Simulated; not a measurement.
All-electron atom: Sm I in [Xe] 4f6 6s2 (the NIST ground configuration).

Method: scalar-relativistic Kohn-Sham, PBE, spin-polarised, spherical densities, finite nucleus; open shells are filled with parallel spins first (spin-orbit coupling, left out, can overturn this in heavy ions); Fermi nuclear charge, rms radius 5.0819 fm; computed with a radial shooting solver on a logarithmic mesh with Libxc functionals.

Energy parts (hartree):
| part | energy |
|---|---|
| total | -10426.7492 |
| kinetic | 11144.1026 |
| electron-nucleus | -25383.4412 |
| Hartree | 4048.1071 |
| exchange-correlation | -235.5176 |

Orbitals (lengths in bohr, moments of r in powers of bohr; <r^-3> diverges for s and p1/2; r(90%) holds 90 % of the orbital's charge):
orbital	occ.	eigenvalue (hartree)	<r^-3>	r(90%)
1s up	1	-1715.146	-	0.0411
1s down	1	-1715.146	-	0.0411
2s up	1	-280.2474	-	0.150
2s down	1	-280.2465	-	0.150
2p up	3	-250.0050	10160	0.139
2p down	3	-250.0044	10160	0.139
3s up	1	-61.39974	-	0.374
3s down	1	-61.33231	-	0.374
3p up	3	-51.94328	2100	0.379
3p down	3	-51.87620	2104	0.379
3d up	5	-39.12973	285.1	0.360
3d down	5	-39.07818	285.7	0.360
4s up	1	-12.24609	-	0.832
4s down	1	-12.07572	-	0.832
4p up	3	-9.13951	462.2	0.892
4p down	3	-8.96897	462.0	0.892
4d up	5	-4.78019	52.02	1.01
4d down	5	-4.60966	51.94	1.01
5s up	1	-1.62341	-	2.02
5s down	1	-1.52328	-	2.06
5p up	3	-0.87921	61.91	2.42
5p down	3	-0.80451	57.54	2.49
6s up	1	-0.13498	-	6.32
4f up	6	-0.13485	6.220	1.74
6s down	1	-0.12615	-	6.53

The highest occupied level is 6s down at -3.433 eV. The electron density at the nucleus is 5.568e+05 e/bohr^3 (large components only).

Run time: the calculation behind this needed 0.44 s on one thread (processor not recorded).
